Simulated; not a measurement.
Program: an electronic-structure code. Geometries: PBE0-D4/def2-TZVP. ΔE: electronic, gas phase. CCSD(T)/CBS adds triple-zeta CCSD(T) − MP2 to the extrapolated MP2 energy (def2 sets, frozen cores). This one scheme is used for every species. Functionals use def2-TZVPP. B3LYP here is the variant with VWN-RPA as its local correlation; programs differ in this. HSE06 is defined as in plane-wave codes. For Ge outer-core shells are correlated without core-valence functions, which leaves a few kJ/mol of doubt a bond. Scalar relativity is left out up to krypton. Each species was taken in one conformer, which may not be the lowest.

`O=COC=O` + `[NH2][GeH3]` → `O=C[NH][GeH3]` + `O=CO`  (substitution at a C–O bond)

`O=COC=O`:

```xyz
7

O     0.094    0.551   -1.707
C    -0.092    1.015   -0.637
O     0.092    0.379    0.567
C     0.098   -0.991    0.672
O    -0.387   -1.752   -0.090
H    -0.396    2.049   -0.424
H     0.592   -1.251    1.619
```

`[NH2][GeH3]`:

Z-matrix (Å, degrees):
```
Ge
N 1 1.843
H 1 1.536 2 106.9
H 1 1.548 2 114.5 3 -120.5
H 1 1.536 2 106.8 3 119.0
H 2 1.011 1 113.7 3 59.1
H 2 1.011 1 113.6 3 -176.9
```

`O=C[NH][GeH3]`:

```xyz
9

O    -1.762    0.041   -0.906
C    -1.136    0.925   -0.364
N     0.067    0.728    0.214
Ge    0.798   -0.990    0.172
H    -1.510    1.964   -0.303
H     0.521    1.518    0.643
H     1.014   -1.411   -1.283
H    -0.129   -1.950    0.919
H     2.137   -0.825    0.908
```

`O=CO`:

Z-matrix (Å, degrees):
```
C
O 1 1.194
O 1 1.335 2 125.1
H 1 1.099 2 125.1 3 -180.0
H 3 0.969 1 107.3 2 0.0
```

```
        level  ΔE (kJ/mol)
       PBE-D4        -88.9
     B3LYP-D4        -86.7
     HSE06-D4        -90.1
       B2PLYP        -84.1
       r2SCAN        -87.5
        B3LYP        -84.4
HF/def2-TZVPP        -82.3
 HF/CBS(def2)        -82.1
```

(1) What does CCSD(T)/CBS give? (Estimate.)

Largest T1 diagnostic among the species: 0.017.

## Answers

(1) The program gave: -83.6 kJ/mol. The listed levels differ from it by -5.3, -3.1, -6.5, -0.5, -3.9, -0.8, 1.3, 1.5 kJ/mol.

Leaving LDA and LC-ωPBE aside and taking each functional with its dispersion term where it has one, the values spread over 6.1 kJ/mol, from PBE0-D4 to B2PLYP. LDA lies −9.9 kJ/mol from PBE without D4. From BLYP to BHLYP (50 % exact exchange), in def2-TZVPP and without D4, ΔE moves by −4.1 kJ/mol.

CCSD(T)/CBS has its own doubt, a few kJ/mol and more with outer-core shells, so smaller differences from it don't rank the levels.

Wall-clock times of runs on species here (5 to 9 atoms): PBE-D4/def2-TZVPP single point (4 runs), 1.2 to 2.1 s each; PBE0-D4/def2-TZVPP single point (4 runs), 1.4 to 2.3 s each; LC-wPBE/def2-TZVPP single point (3 runs), 1.6 to 4.2 s each; B3LYP-D4/def2-TZVPP single point (4 runs), 1.9 to 3 s each; CCSD(T)/def2-TZVPP single point (4 runs), 11 to 73 s each; PBE0-D4/def2-TZVP vibrational analysis (4 runs), 38 s to 2.8 min each. They ran on 2 to 4 threads of various AMD EPYC and Arm Neoverse processors (where recorded). Some hosts were shared, and the program was a development build.
